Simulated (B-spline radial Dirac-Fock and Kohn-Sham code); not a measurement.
**X-ray scattering factor of Rf⁹³⁺**

System: the Rf⁹³⁺ ion, configuration 1s2 2s2 2p6 3s1 (predicted ground configuration).

Level of theory: configuration-average Dirac-Fock orbitals; an atomic code on a B-spline grid. f₀ is the Fourier transform of the spherical electron density, S the Waller-Hartree incoherent function, and s = sin θ/λ.

| s (Å⁻¹) | f₀ | S |
| --- | --- | --- |
| 0 | 11.000 | 0.000 |
| 0.06 | 10.999 | 0.001 |
| 0.07 | 10.999 | 0.002 |
| 0.09 | 10.998 | 0.003 |
| 0.11 | 10.997 | 0.005 |
| 0.14 | 10.995 | 0.008 |
| 0.17 | 10.993 | 0.011 |
| 0.22 | 10.988 | 0.019 |
| 0.27 | 10.981 | 0.028 |
| 0.33 | 10.972 | 0.042 |
| 0.41 | 10.957 | 0.064 |
| 0.51 | 10.934 | 0.099 |
| 0.63 | 10.899 | 0.150 |
| 0.79 | 10.843 | 0.232 |
| 0.98 | 10.760 | 0.350 |
| 1.21 | 10.640 | 0.518 |
| 1.51 | 10.450 | 0.770 |
| 1.87 | 10.182 | 1.107 |
| 2.32 | 9.798 | 1.554 |
| 2.88 | 9.266 | 2.116 |
| 3.58 | 8.563 | 2.800 |
| 4.44 | 7.698 | 3.603 |
| 5.51 | 6.684 | 4.553 |

f₀ starts at the number of electrons, 11. The sum of ⟨r²⟩ over the electrons is 0.03473 bohr².

Values without a named source are computed, but for edge energies of neutral atoms, which are taken from tables.
